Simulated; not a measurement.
Correlation energies from several functionals, in hartree. Species: Cn [Rn] 5f14 6d10 7s2; Eu+ [Xe] 4f7 6s1. Calculated with a radial shooting solver on a logarithmic mesh with Libxc functionals: non-relativistic Kohn-Sham, exchange-only PBE, spin-polarised, spherical densities, point nucleus. Every spin shell is full or empty, so the densities are truly spherical. Functionals are evaluated on that one density, not self-consistently.

| functional | Cn | Eu+ |
|---|---|---|
| PW92 | -12.201 | -6.1331 |
| VWN5 | -12.248 | -6.1595 |
| Wigner | -6.0855 | -3.2308 |
| PBE | -7.4168 | -3.4972 |
| PBEsol | -8.2388 | -3.9401 |
| LYP | -6.2556 | -3.2174 |
| PW91 | -7.9212 | -3.7697 |
| AM05 | -11.578 | -5.7448 |
| TPSS | -7.4120 | -3.4969 |
| SCAN | -7.4727 | -3.5379 |
| r2SCAN | -7.4727 | -3.5542 |

Of two timed runs behind this, the shorter needed 0.36 s of wall time and the longer 0.48 s, on one thread (processor not recorded).
